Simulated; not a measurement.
Reactions of CH₆FInSi, SMILES `F[CH2][InH][SiH3]`.

Program: an electronic-structure code. Geometries: PBE0-D4/def2-TZVP. ΔE: electronic, gas phase. CBS: MP2 limit from def2 TZ/QZ plus the TZ coupled-cluster correction, frozen cores. This one scheme is used for every species. DFT in def2-TZVPP. B3LYP here is the variant with VWN-RPA as its local correlation; programs differ in this. Elements past krypton have def2 core potentials. For In outer-core shells are correlated without core-valence functions, which leaves a few kJ/mol of doubt a bond. One conformer a species, not always the lowest.

```tsv
reaction	B3LYP-D4 (eV)	CCSD(T)/CBS(def2) (eV)
`F[CH2][InH][SiH3]` + `OB[SiH3]` → `[SiH3]BO[SiH3]` + `F[CH2][InH2]`	-0.52	-0.49
`F[CH2][InH][SiH3]` + `C=CCN` → `C=CCN[SiH3]` + `F[CH2][InH2]`	-0.22	-0.18
`F[CH2][InH][SiH3]` + `CC#CS` → `CC#CS[SiH3]` + `F[CH2][InH2]`	-0.28	-0.27
`F[CH2][InH][SiH3]` + `C[SiH2]N` → `C[SiH2]NCF` + `[SiH3][InH2]`	-0.10	-0.03
`F[CH2][InH][SiH3]` + `CBCF` → `CB([SiH3])CF` + `F[CH2][InH2]`	0.47	0.50
`F[CH2][InH][SiH3]` + `C#CO` → `C#COCF` + `[SiH3][InH2]`	0.18	0.24
`F[CH2][InH][SiH3]` + `CSBO` → `CSBO[SiH3]` + `F[CH2][InH2]`	-0.60	-0.57
```

Largest T1 diagnostic: 0.014, for `OB[SiH3]`.

Wall-clock times of runs on species here (5 to 14 atoms): PBE0-D4/def2-TZVPP single point (17 runs), 0.45 to 4.3 s each; PBE0-D4/def2-TZVP vibrational analysis (13 runs), 10 s to 4.2 min each. They ran on 2 to 4 threads of various Arm Neoverse and Intel Xeon processors (where recorded). Some hosts were shared with other jobs. The program was a development build.
